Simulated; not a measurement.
Harmonic frequencies (cm⁻¹) at PBE0-D4/def2-TZVP from the program: 141, 186, 211, 507, 566, 593, 673, 702, 784, 816, 827, 915, 962, 1012, 1275, 1421, 1441, 1447, 2243, 3052, 3122, 3135, 3152, 3205.

Task: Which molecule is it?
A. `C[SiH]1CS1`
B. `C=C([SiH3])S`
C. `[SiH3]/C=C\S`
D. `CC([SiH3])=S`

Result: A.

Wall-clock times of runs on species here: PBE0-D4/def2-TZVP vibrational analysis (4 runs), 2.9 to 3.8 min each. They ran on 2 threads of various Arm Neoverse and Intel Xeon processors. Shared hosts; development build.
